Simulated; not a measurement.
`C#C[SiH2][GeH3]` + `CCN` → `CC[NH][GeH3]` + `C#C[SiH3]` at 700 K and 1 bar (cleavage of the Ge–Si bond).

Isolated molecules relaxed with PBE0-D4/def2-TZVP; ΔE leaves out vibrations. CCSD(T)/CBS adds triple-zeta CCSD(T) − MP2 to the extrapolated MP2 energy (def2 sets, frozen cores). For Ge outer-core shells are correlated without core-valence functions, which leaves a few kJ/mol of doubt a bond. Scalar relativity is left out up to krypton. One conformer a species, not always the lowest.

```json
{"species": "`C#C[SiH2][GeH3]`", "CCSD(T)/CBS energy (Eh)": "-2444.83967", "H − E (kJ/mol)": "236.0", "S (J/(mol·K))": "474.5"}
{"species": "`CCN`", "CCSD(T)/CBS energy (Eh)": "-135.01652", "H − E (kJ/mol)": "298.7", "S (J/(mol·K))": "354.6"}
{"species": "`CC[NH][GeH3]`", "CCSD(T)/CBS energy (Eh)": "-2212.32878", "H − E (kJ/mol)": "359.4", "S (J/(mol·K))": "466.0"}
{"species": "`C#C[SiH3]`", "CCSD(T)/CBS energy (Eh)": "-367.52081", "H − E (kJ/mol)": "166.7", "S (J/(mol·K))": "346.4"}
```

H − E and S are ideal-gas, rigid-rotor, harmonic terms from PBE0-D4/def2-TZVP, for one conformer and one mirror image of each species. 1 Eh = 2625.50 kJ/mol, R = 8.31446 J/(mol·K).

Problem. By hand: ΔE, ΔH, ΔS and ΔG.

Solution. ΔE = (-2212.32878) + (-367.52081) − (-2444.83967) − (-135.01652) = 0.00660 Eh = 17.3 kJ/mol. Δ(H − E) = 359.4 + 166.7 − 236.0 − 298.7 = -8.6, so ΔH = 8.7 kJ/mol. ΔS = 466.0 + 346.4 − 474.5 − 354.6 = -16.7 J/(mol·K). ΔG = 8.7 − 700 × (-16.7)/1000 = 20.4 kJ/mol.

Problem. By hand: the equilibrium constant, and the temperature at which ΔG would vanish if ΔH and ΔS stayed fixed.

Solution. log₁₀ K = −ΔG/(RT ln 10) = -1.5. ΔH and −TΔS have one sign here, so there is no such temperature.

TΔS isn't small against ΔH here. A doubt of 5 kJ/mol in ΔE shifts log₁₀ K by 0.4 here. Other conformers and mirror images would add mixing entropy, several J/(mol·K) or more a flexible species. These are equilibria of isolated gas molecules and say nothing of rates. Largest T1 diagnostic: 0.013 (customary marks: 0.02 for closed shells, 0.045 for open ones).

Wall-clock times of runs on species here (7 to 13 atoms): PBE0-D4/def2-TZVP relaxation (4 runs), 4.9 to 28 s each on 2 to 4 threads, plus one NVIDIA H100 GPU for one of the runs; PBE0-D4/def2-TZVP vibrational analysis (4 runs), 29 s to 2 min each on 2 to 4 threads, plus one NVIDIA H100 GPU for one of the runs. They ran on AMD EPYC 7R13 or Arm Neoverse N1 (where recorded). Some hosts and some GPUs were shared, so the times are rough. The program was a development build.
